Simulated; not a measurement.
Consider the cleavage of the Si–B bond: `CB(F)[SiH3]` + `N[SiH2][SeH]` → `[SiH3]N[SiH2][SeH]` + `CBF`.

Gas-phase electronic energies from the program, PBE0-D4/def2-TZVP geometries. CCSD(T)/CBS is the MP2 limit (def2-TZVPP, def2-QZVPP) plus CCSD(T) − MP2 in def2-TZVPP, frozen cores. This one scheme is used for every species. For Se outer-core shells are correlated without core-valence functions, which leaves a few kJ/mol of doubt a bond. Scalar relativity is left out up to krypton. One conformer a species, not always the lowest.

```tsv
species	CCSD(T)/CBS(def2) energy (Eh)
`CB(F)[SiH3]`	-455.37253
`N[SiH2][SeH]`	-2747.54778
`[SiH3]N[SiH2][SeH]`	-3037.84858
`CBF`	-165.10297
```

**Question.** Work out ΔE.

**Answer.** ΔE = (-3037.84858) + (-165.10297) − (-455.37253) − (-2747.54778) = -0.03124 Eh = -0.85 eV.

Largest T1 diagnostic among the species: 0.013.

From PBE to PBE0 (25 % exact exchange), in def2-TZVPP and without D4, ΔE moves by −0.09 eV. The D4 term adds −0.06 eV with B3LYP and −0.04 eV with PBE0; it sums over pairs of atoms, weighted by their polarisabilities, and B3LYP, whose exchange is more repulsive, gets the larger term.

B3LYP here is the variant with VWN-RPA as its local correlation; programs differ in this.

Wall-clock times of runs on species here (7 to 11 atoms): PBE0-D4/def2-TZVPP single point (4 runs), 1.7 to 4 s each on 2 to 4 threads; PBE0-D4/def2-TZVP vibrational analysis (3 runs), 48 s to 2.4 min each on 2 threads. They ran on various AMD EPYC and Arm Neoverse processors (where recorded). Some hosts were shared, and the program was a development build.
